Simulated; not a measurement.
The numbers below are computed, except where a source is named.
The neptunium ion Np89+, configuration [He] 2s2 (the NIST ground configuration). Level of theory: scalar-relativistic Kohn-Sham, LDA (Slater exchange, VWN5 correlation), spin-polarised, spherical densities, finite nucleus; Fermi nuclear charge, rms radius 5.7436 fm (a radial shooting solver on a logarithmic mesh with Libxc functionals).

Normalised radial functions P(r) = r R(r), r in bohr:

```
   r/bohr * 1s, o 2s (the largest magnitude, 7.55, reaches the edge; | marks zero, & curves that meet)
 0.001247                             |    o       *
 0.001637                             |     o        *
 0.002165                             |      o          *
 0.002865                             |       o           *
 0.003791                             |        o             *
 0.005016                             |        o               *
 0.006637                             |        o                 *
 0.008781                             |      o                   *
  0.01153                             |    o                    *
  0.01525                             |o                    *
  0.02018                         o   |                *
   0.0267                   o         |           *
  0.03533               o             |      *
  0.04674             o               |  *
  0.06185               o             |*
  0.08118                    o        *
   0.1074                        o    *
   0.1421                            o*
    0.188                             &
```

1s: eigenvalue -131452 eV, 0 radial nodes, <r> = 0.0134 bohr, 90 % of the charge inside 0.0248 bohr. 2s: eigenvalue -33167 eV, 1 radial node at r = 0.0163 bohr, <r> = 0.0545 bohr, 90 % of the charge inside 0.0848 bohr.

Run time: the calculation behind this took 0.04 s on one thread (processor not recorded).
